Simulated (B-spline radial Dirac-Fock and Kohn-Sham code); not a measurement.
## X-ray scattering factor of Rn⁴⁷⁺

System: the Rn⁴⁷⁺ ion, configuration [Kr] 4d3.

The run's input, task.json:

```json
{"items": [{
  "Z": 86,
  "q": 47,
  "cfg": [[1, 0, 2], [2, 0, 2], [2, 1, 6], [3, 0, 2], [3, 1, 6], [3, 2, 10], [4, 0, 2], [4, 1, 6], [4, 2, 3]],
  "A": 222,
  "rrms": 5.6915,
  "do": ["scatter"],
  "s": [0.0, 0.05, 0.1, 0.15, 0.2, 0.25, 0.3, 0.35, 0.4, 0.45, 0.5, 0.6, 0.7, 0.8, 0.9, 1.0, 1.1, 1.2, 1.4, 1.6, 1.8, 2.0, 2.5, 3.0, 3.5, 4.0, 5.0, 6.0],
  "pz": [0, 0.1, 0.2, 0.3, 0.4, 0.5, 0.6, 0.8, 1.0, 1.2, 1.4, 1.6, 1.8, 2.0, 2.5, 3.0, 4.0, 5.0, 7.0, 10.0, 15.0, 20.0, 30.0, 40.0, 60.0, 100.0],
  "hv_scatter": [1000, 2000, 5000, 10000, 17479.3, 20000, 100000, 1000000]
}]}
```

Launch: `python xray_run.py task.json out`

Calculated with a B-spline atomic structure program, using configuration-average Dirac-Fock orbitals. f₀ is the Fourier transform of the spherical electron density, S the Waller-Hartree incoherent function, and s = sin θ/λ. The electron scattering factor follows from the Mott-Bethe formula f_e = 0.023934 Å⁻¹·(Z − f₀)/s².

| s (Å⁻¹) | f₀ | S | f_e (Å) |
| --- | --- | --- | --- |
| 0 | 39.000 | 0.000 | – |
| 0.05 | 38.964 | 0.033 | 450.302 |
| 0.1 | 38.857 | 0.130 | 112.831 |
| 0.15 | 38.680 | 0.291 | 50.336 |
| 0.2 | 38.435 | 0.512 | 28.461 |
| 0.25 | 38.123 | 0.790 | 18.334 |
| 0.3 | 37.748 | 1.122 | 12.832 |
| 0.35 | 37.313 | 1.503 | 9.512 |
| 0.4 | 36.822 | 1.927 | 7.356 |
| 0.45 | 36.280 | 2.388 | 5.877 |
| 0.5 | 35.691 | 2.882 | 4.816 |
| 0.6 | 34.392 | 3.945 | 3.431 |
| 0.7 | 32.967 | 5.072 | 2.590 |
| 0.8 | 31.459 | 6.228 | 2.040 |
| 0.9 | 29.909 | 7.385 | 1.657 |
| 1 | 28.354 | 8.523 | 1.380 |
| 1.1 | 26.827 | 9.628 | 1.170 |
| 1.2 | 25.354 | 10.694 | 1.008 |
| 1.4 | 22.646 | 12.699 | 0.774 |
| 1.6 | 20.317 | 14.533 | 0.614 |
| 1.8 | 18.370 | 16.196 | 0.500 |
| 2 | 16.753 | 17.692 | 0.414 |
| 2.5 | 13.671 | 20.782 | 0.277 |
| 3 | 11.261 | 23.224 | 0.199 |
| 3.5 | 9.222 | 25.284 | 0.150 |
| 4 | 7.599 | 27.061 | 0.117 |
| 5 | 5.637 | 29.889 | 0.077 |
| 6 | 4.729 | 31.947 | 0.054 |

f₀ starts at the number of electrons, 39, and has fallen to half at s ≈ 1.68 Å⁻¹. The sum of ⟨r²⟩ over the electrons is 1.942 bohr². For an ion f_e diverges as s goes to zero, because of the net charge.
